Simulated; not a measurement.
Reactions of C3H7BS (`CB(C)C=S`).

Gas-phase electronic energies from the program, PBE0-D4/def2-TZVP geometries. CCSD(T)/CBS adds triple-zeta CCSD(T) − MP2 to the extrapolated MP2 energy (def2 sets, frozen cores). This one scheme is used for every species. Functionals use def2-TZVPP. Elements past krypton have def2 core potentials. For In, Sb, Se outer-core shells are correlated without core-valence functions, which leaves a few kJ/mol of doubt a bond. Scalar relativity is left out up to krypton. One conformer a species, not always the lowest.

```tsv
reaction	B2PLYP (eV)
`CB(C)C=S` + `[OH][InH2]` → `C[O][InH2]` + `CBC=S`	1.11
`CB(C)C=S` + `N[SiH3]` → `CB(C)N[SiH3]` + `C=S`	-1.08
`CB(C)C=S` + H₂Se → `CB(C)[SeH]` + `C=S`	-0.64
`CB(C)C=S` + `[F][In]([F])[SH]` → `C[S][In]([F])[F]` + `CBC=S`	0.69
`CB(C)C=S` + `C=C[Si](N)(O)Cl` → `C=C[Si](N)(Cl)OC` + `CBC=S`	1.04
`CB(C)C=S` + `[CH3][SbH2]` → `C[CH2][SbH2]` + `CBC=S`	0.59
`CB(C)C=S` + `N[SiH3]` → `[SiH3]NC=S` + `CBC`	-0.09
`CB(C)C=S` + `C[SiH](O)Cl` → `C[SiH](Cl)OC=S` + `CBC`	0.49
```

Task: Give the CCSD(T)/CBS values in the same order. (An estimate is asked.)

Result: Computed: 1.16, -1.10, -0.68, 0.69, 1.08, 0.57, 0.02, 0.60 eV.

Largest T1 diagnostic: 0.019, for `CBC=S`.

Wall-clock times of runs on species here: PBE0-D4/def2-TZVP vibrational analysis (15 runs), 4.5 s to 4.8 min each. They ran on 2 to 4 threads of various AMD EPYC and Arm Neoverse processors (where recorded). Some shared hosts; development build.
